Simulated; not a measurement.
C₅H₁₅BN₃, charge +1, singlet, geometry from GFN2-xTB of the parent state (a state made from the parent by changing its charge); MP2/3-21G run with an electronic-structure code.

Input for the program:
Input:
```yaml
crystal:
  periodic: [false, false, false]
  atoms:
    - {symbol: C, position_ang: [0.82234992, -1.85907293, -1.83249116]}
    - {symbol: N, position_ang: [-0.21496222, -1.14750505, -1.18903450]}
    - {symbol: B, position_ang: [-0.13302068, -0.22164444, -0.21059546]}
    - {symbol: N, position_ang: [-1.36468441, 0.51178339, 0.19941677]}
    - {symbol: C, position_ang: [-1.56335269, 0.98483549, 1.53170800]}
    - {symbol: C, position_ang: [-2.58995172, 0.23291338, -0.48128805]}
    - {symbol: N, position_ang: [1.07970432, 0.28556758, 0.58545128]}
    - {symbol: C, position_ang: [2.18278150, -0.58241049, 0.84729881]}
    - {symbol: C, position_ang: [1.49673169, 1.63431705, 0.36712916]}
    - {symbol: H, position_ang: [1.03584478, -2.83906792, -1.34910707]}
    - {symbol: H, position_ang: [0.52474368, -2.09989070, -2.87564024]}
    - {symbol: H, position_ang: [1.80908313, -1.34171669, -1.91275670]}
    - {symbol: H, position_ang: [-2.20838032, 0.30787278, 2.13306412]}
    - {symbol: H, position_ang: [-2.05584836, 1.97711490, 1.54161557]}
    - {symbol: H, position_ang: [-0.59950197, 1.06571669, 2.02799652]}
    - {symbol: H, position_ang: [-3.16287702, 1.15890243, -0.67827315]}
    - {symbol: H, position_ang: [-3.25505786, -0.44315568, 0.09234644]}
    - {symbol: H, position_ang: [-2.33124032, -0.25296230, -1.41833047]}
    - {symbol: H, position_ang: [2.98561914, -0.53444333, 0.08091698]}
    - {symbol: H, position_ang: [2.66063814, -0.32741726, 1.81588458]}
    - {symbol: H, position_ang: [1.82782067, -1.60938767, 0.89936632]}
    - {symbol: H, position_ang: [0.62523077, 2.24518958, 0.14187961]}
    - {symbol: H, position_ang: [1.99984568, 2.04879542, 1.26374127]}
    - {symbol: H, position_ang: [2.21742703, 1.74025541, -0.47470176]}
basis:
  gaussian:
    orbitals: 3-21G.json
total_charge: 1
magnetization: {spin_polarized: false}
correlation: {method: mp2}
```
The basis file holds 3-21G in the JSON format of the Basis Set Exchange.

Q: Predict the main parts of the log of this run.

A: 
```
Functional definition: HF
1458 factors; integrals over basis functions are off by at most 9.9e-4 eV
mean field evaluation 1: about -10429.9679 eV, gradient 4.7e1 eV
mean field evaluation 2: about -10430.9105 eV, gradient 4.7e1 eV
mean field evaluation 4: about -10437.1719 eV, gradient 1.2e1 eV
mean field evaluation 8: about -10437.9897 eV, gradient 2.5e0 eV
mean field evaluation 16: about -10438.7631 eV, gradient 4.2e0 eV
mean field evaluation 32: about -10438.7705 eV, gradient 6.9e0 eV
mean field evaluation 64: about -10438.4157 eV, gradient 7.8e0 eV
mean field evaluation 96: about -10436.8213 eV, gradient 4.6e0 eV
mean field -10438.92171407 eV, -383.6232972369 hartree, gradient 9.7e-6 eV, S^2 0.000000; 9 other end points of the search recorded, 0 dependent functions left out; unrestricted orbitals would lower it
unrestricted determinant -10441.64992829 eV, -383.7235572602 hartree, S^2 1.0227
9 core orbitals not correlated
reference -10438.92171407 eV, -383.6232972369 hartree; 26, 26 occupied and 76, 76 virtual orbitals, 1458 factors
second order -23.63463419 eV of doubles, -0.00000000 eV of singles
Total energy: -10462.55634826 eV, -384.4918540232 hartree
```
